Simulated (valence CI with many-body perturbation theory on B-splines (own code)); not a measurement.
## Energy levels of Fm XCIV

Method: configuration interaction combined with many-body perturbation theory (CI+MBPT): five valence electrons over a frozen Dirac-Fock core [He], radial functions for each j: 9 s, 9 p, 8 d, 6 f, 3 g, 1 h, with the one-electron correlation potential Σ1, the two-electron term Σ2, the three-electron term Σ3, Breit, model QED; selected CI, second order for the rest (own B-spline code, finite nucleus).

The last digits are not significant, and no measured levels were compared; by estimate large intervals hold to a few tenths of a per cent, small ones and those within an open d or f shell to about a per cent. Among the levels kept, up to 1500 cm⁻¹ of a level comes from second order outside the variational space, and about a tenth of that is noise between levels of different J, which matters for small intervals.

Levels 46 to 83 of 83, with energies above the lowest level, (2s^2 2p1/2^2 2p3/2) J=3/2. "Leading %" is the weight of the configuration and term that name the level; weights of strongly mixed levels are sums over their largest components and can fall short. In the jj column 3d3/2^4 stands for four electrons in 3d with j = 3/2. Lifetimes count E1, E2, E3, M1 and M2 decay at the calculated energies, and are blank where another channel may lead or the interval is too uncertain; long ones can be off by a factor of two.

```tsv
No.	Configuration	Term	J	E (eV)	Leading %	g	Second component	Lifetime	Leading jj
46	2s2 2p2 3d	4F	5/2	23881	50	0.924	40 % 2s2 2p2 3d 2F	1.54 fs	2s^2 2p1/2 2p3/2 3d3/2 (100 %)
47	2s2 2p2 3d	4F	3/2	23883	43	0.909	25 % 2s2 2p2 3d 2P	484 as	2s^2 2p1/2 2p3/2 3d3/2 (100 %)
48	2s2 2p2 3d	4D	1/2	23896	76	0.301	16 % 2s2 2p2 3d 2P	762 as	2s^2 2p1/2 2p3/2 3d3/2 (100 %)
49	2s2 2p2 3d	2G	7/2	23896	58	0.959	25 % 2s2 2p2 3d 2F	3.80 fs	2s^2 2p1/2 2p3/2 3d3/2 (100 %)
50	2s2 2p2 3d	2D	5/2	23914	38	1.088	29 % 2s2 2p2 3d 2F	141 as	2s^2 2p1/2 2p3/2 3d3/2 (99 %)
51	2s2 2p2 4p	2P°	3/2	23918	36	1.318	19 % 2s2 2p2 4p 4D°	5.90 fs	2s^2 2p1/2^2 4p3/2 (100 %)
52	2s2 2p2 3d	2D	3/2	23921	48	1.062	19 % 2s2 2p2 3d 2P	133 as	2s^2 2p1/2 2p3/2 3d3/2 (100 %)
53	2s2 2p2 3d	2P	1/2	23938	40	1.447	29 % 2s2 2p2 3d 4P	132 as	2s^2 2p1/2 2p3/2 3d3/2 (100 %)
54	2s2 2p2 4d	2D	3/2	23967	44	0.784	31 % 2s2 2p2 4d 4F	1.51 fs	2s^2 2p1/2^2 4d3/2 (100 %)
55	2s2 2p2 4d	2D	5/2	24141	37	1.186	17 % 2s2 2p2 4d 4D	360 as	2s^2 2p1/2^2 4d5/2 (99 %)
56	2s2 2p2 4f	2F°	5/2	24160	42	0.841	29 % 2s2 2p2 4f 4G°	919 as	2s^2 2p1/2^2 4f5/2 (100 %)
57	2s2 2p2 4f	2F°	7/2	24238	38	1.128	17 % 2s2 2p2 4f 2G°	918 as	2s^2 2p1/2^2 4f7/2 (100 %)
58	2s 2p3 3p	4D	7/2	24239	39	1.358	19 % 2s 2p3 3p 6P	26.5 fs	2s 2p1/2^2 2p3/2 3p3/2 (79 %)
59	2s 2p3 3p	2P	3/2	24262	32	1.448	25 % 2s 2p3 3p 4P	1.00 fs	2s 2p1/2^2 2p3/2 3p3/2 (92 %)
60	2s2 2p2 3d	4D	7/2	24275	36	1.296	32 % 2s2 2p2 3d 4F	6.07 fs	2s^2 2p1/2 2p3/2 3d5/2 (80 %)
61	2s2 2p2 3d	2G	9/2	24282	66	1.137	34 % 2s2 2p2 3d 4F	516 fs	2s^2 2p1/2 2p3/2 3d5/2 (100 %)
62	2s 2p3 3p	4P	5/2	24287	32	1.362	17 % 2s 2p3 3p 2D	491 as	2s 2p1/2^2 2p3/2 3p3/2 (82 %)
63	2s2 2p2 3d	2P	3/2	24293	41	1.300	20 % 2s2 2p2 3d 4P	277 as	2s^2 2p1/2 2p3/2 3d5/2 (92 %)
64	2s2 2p2 3d	2F	5/2	24293	42	1.079	20 % 2s2 2p2 3d 2D	241 as	2s^2 2p1/2 2p3/2 3d5/2 (99 %)
65	2s 2p3 3p	2P	1/2	24301	42	1.302	21 % 2s 2p3 3p 4P	743 as	2s 2p1/2^2 2p3/2 3p3/2 (100 %)
66	2s2 2p2 3d	2D	5/2	24315	38	1.271	30 % 2s2 2p2 3d 4P	152 as	2s^2 2p1/2 2p3/2 3d5/2 (81 %)
67	2s2 2p2 3d	2F	7/2	24319	72	1.108	13 % 2s2 2p2 3d 4F	122 as	2s^2 2p1/2 2p3/2 3d5/2 (99 %)
68	2s2 2p2 3d	2D	3/2	24336	58	0.934	26 % 2s2 2p2 3d 2P	178 as	2s^2 2p1/2 2p3/2 3d5/2 (99 %)
69	2s2 2p2 3d	2P	1/2	24339	53	1.287	38 % 2s2 2p2 3d 2S	178 as	2s^2 2p1/2 2p3/2 3d5/2 (97 %)
70	2s 2p3 3d	4D°	5/2	24396	30	1.191	15 % 2s 2p3 3d 6D°	1.56 fs	2s 2p1/2^2 2p3/2 3d3/2 (100 %)
71	2s 2p3 3p	2D	5/2	24398	34	1.241	21 % 2s 2p3 3p 4P	926 as	2s 2p1/2^2 2p3/2 3p3/2 (98 %)
72	2s 2p3 3d	2F°	7/2	24406	29	1.158	21 % 2s 2p3 3d 4F°	3.31 fs	2s 2p1/2^2 2p3/2 3d3/2 (100 %)
73	2s 2p3 3d	4D°	3/2	24406	30	1.283	20 % 2s 2p3 3d 6D°	800 as	2s 2p1/2^2 2p3/2 3d3/2 (100 %)
74	2s 2p3 3d	4P°	1/2	24417	47	2.076	23 % 2s 2p3 3d 6D°	1.64 fs	2s 2p1/2^2 2p3/2 3d3/2 (100 %)
75	2s 2p3 3p	2P	3/2	24426	39	1.210	22 % 2s 2p3 3p 2D	1.13 fs	2s 2p1/2^2 2p3/2 3p3/2 (99 %)
76	2s 2p3 3p	4P	1/2	24435	35	1.694	26 % 2s 2p3 3p 2P	2.06 fs	2s 2p1/2^2 2p3/2 3p3/2 (97 %)
77	2s 2p3 3d	2D°	3/2	24536	41	0.878	21 % 2s 2p3 3d 4F°	853 as	2s 2p1/2^2 2p3/2 3d3/2 (100 %)
78	2s 2p3 3d	2F°	5/2	24541	38	0.903	20 % 2s 2p3 3d 4G°	1.31 fs	2s 2p1/2^2 2p3/2 3d3/2 (99 %)
79	2s 2p3 3d	4D°	1/2	24555	44	0.594	32 % 2s 2p3 3d 2P°	760 as	2s 2p1/2^2 2p3/2 3d3/2 (100 %)
80	2s 2p3 3d	4F°	9/2	24775	52	1.289	24 % 2s 2p3 3d 6D°	586 fs	2s 2p1/2^2 2p3/2 3d5/2 (100 %)
81	2s 2p3 3d	2D°	5/2	24811	29	1.289	17 % 2s 2p3 3d 4P°	216 as	2s 2p1/2^2 2p3/2 3d5/2 (100 %)
82	2s 2p3 3d	4D°	7/2	24816	41	1.268	18 % 2s 2p3 3d 2F°	143 as	2s 2p1/2^2 2p3/2 3d5/2 (100 %)
83	2s 2p3 3d	2D°	3/2	24830	32	1.166	20 % 2s 2p3 3d 4D°	221 as	2s 2p1/2^2 2p3/2 3d5/2 (99 %)
```

The run behind this needed 2.7 min (wall time) on one thread of Arm Neoverse V1. The host was shared with other jobs.
